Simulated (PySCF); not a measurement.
**Complete the spectrum of C5H5FOSSi**

Species: C5H5FOSSi.
Numbering: `[O:1]=[C:2]([F:3])[c:4]1[cH:5][c:6]([SiH3:7])[cH:8][s:9]1` (hydrogens: H10 on C5; H11, H12, H13 on Si7; H14 on C8)

Theory: PySCF 2.14.0, density-fitted response routines, TDDFT PBE0/def2-SVPD, vertical, gas phase, core orbitals frozen in the response. One conformer (not necessarily the lowest) at the GFN2-xTB geometry, without solvent, vibrations or thermal averaging. Torsions of this conformer, `[O:1]=[C:2]([F:3])[c:4]1[cH:5][c:6]([SiH3:7])[cH:8][s:9]1`: O1–C2–C4–C5 180°.

Lowest singlets, with some entries withheld (?).

```csv
state,λ (nm),f,"main configurations (H = HOMO, L = LUMO)"
S1,256.6,0.119,"H→L (73%), H-1→L (23%)"
S2,242.3,0.0001,H-2→L (94%)
S3,240.7,0.180,"H-1→L (71%), H→L (24%)"
S4,198.4,0.0005,H-3→L (93%)
S5,?,?,?
S6,?,?,?
S7,185.6,0.121,"H→L+1 (64%), H-1→L+1 (21%)"
S8,180.9,0.290,"H-1→L+1 (52%), H→L+3 (24%), H→L+1 (16%)"
```

(1) Supply the missing values.

(2) Where do the lowest triplets lie (Tamm–Dancoff)?

(3) What is the mean static polarisability from the same response equations?

(4) How far apart are S5 and S8, in eV and cm⁻¹?

## Answers

(1) 
- S5: λ = 193.7 nm; f = 0.0030; H→L+2 (82%), H→L+3 (10%)
- S6: λ = 190.1 nm; f = 0.0013; H-1→L+2 (78%), H-1→L+3 (12%)

(2) T1 3.25 eV, H→L (82%), H-1→L (14%); T2 3.81 eV, H-1→L (84%), H→L (13%); T3 4.71 eV, H-2→L (88%). E(S1) − E(T1) = +1.58 eV.

(3) 107.9 au (15.98 Å³), with principal values 68.7, 106.9 and 148.0 au.

(4) 6.854 − 6.400 = 0.454 eV, or about 3660 cm⁻¹.

The run took about 1.9 min of CPU time (one thread, shared machine).
